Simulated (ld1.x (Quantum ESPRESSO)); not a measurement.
Scattering properties, PAW potential for C

- Element: carbon (C)
- Generator: ld1.x (Quantum ESPRESSO) 7.5
- Type: PAW
- Functional: LDA (PZ)
- Relativity: non-relativistic
- Frozen core: [He]
- Valence charge: 4
- Reference configuration: 2s2 2p2
- Partial waves: 2s (bound): rcut 0.95, rcutus 1.20 bohr; 2s channel at 3.9 Ry: rcut 0.95, rcutus 1.20 bohr; 2p (bound): rcut 1.45, rcutus 1.70 bohr; 2p channel at 0.7 Ry: rcut 1.45, rcutus 1.70 bohr
- Local potential: all-electron potential smoothed inside 0.95 bohr (lloc = -2)
- Core correction: Bessel-smoothed model core inside 0.80 bohr
- Augmentation charge: BESSEL, radius 0.85 bohr

The phase is arctan(r·u′/u) with u = r·R(r), unwrapped; energies in Ry, scanned from -3 to 5 Ry. A pole is an energy at which the radial function vanishes at the test radius. The pseudo phase is shifted by a multiple of π to meet the all-electron one at the reference energy, and phase errors are pseudo minus all-electron; the curves can meet again beyond the range given. Levels narrower than the energy grid can be missing from the lists of poles.

```json
{"channel": "s", "radius (bohr)": "1.85", "reference energy (Ry)": "-1.00", "poles, all-electron": "0.61", "poles, pseudo": "0.61", "unbroken range about the reference energy with phases within 0.05 rad": "the whole range", "phase error 1 Ry above the reference energy (rad)": "-0.000"}
{"channel": "p", "radius (bohr)": "1.85", "reference energy (Ry)": "-0.40", "poles, all-electron": "0.97", "poles, pseudo": "0.97", "unbroken range about the reference energy with phases within 0.05 rad": "below 4.8", "phase error 1 Ry above the reference energy (rad)": "-0.000"}
```

Phases in the p channel:

```json
{"E (Ry)": "-3.00", "all-electron": "1.212", "pseudo": "1.212"}
{"E (Ry)": "-2.52", "all-electron": "1.163", "pseudo": "1.163"}
{"E (Ry)": "-2.04", "all-electron": "1.089", "pseudo": "1.089"}
{"E (Ry)": "-1.56", "all-electron": "0.957", "pseudo": "0.957"}
{"E (Ry)": "-1.08", "all-electron": "0.663", "pseudo": "0.663"}
{"E (Ry)": "-0.60", "all-electron": "-0.124", "pseudo": "-0.124"}
{"E (Ry)": "-0.12", "all-electron": "-1.024", "pseudo": "-1.024"}
{"E (Ry)": "0.36", "all-electron": "-1.381", "pseudo": "-1.381"}
{"E (Ry)": "0.84", "all-electron": "-1.541", "pseudo": "-1.541"}
{"E (Ry)": "1.32", "all-electron": "-1.638", "pseudo": "-1.638"}
{"E (Ry)": "1.80", "all-electron": "-1.713", "pseudo": "-1.713"}
{"E (Ry)": "2.28", "all-electron": "-1.781", "pseudo": "-1.782"}
{"E (Ry)": "2.76", "all-electron": "-1.856", "pseudo": "-1.857"}
{"E (Ry)": "3.24", "all-electron": "-1.951", "pseudo": "-1.952"}
{"E (Ry)": "3.72", "all-electron": "-2.088", "pseudo": "-2.092"}
{"E (Ry)": "4.20", "all-electron": "-2.319", "pseudo": "-2.333"}
{"E (Ry)": "4.68", "all-electron": "-2.753", "pseudo": "-2.792"}
```

Time and hardware: the calculation behind this took 0.53 s of wall time on one thread (processor not recorded).
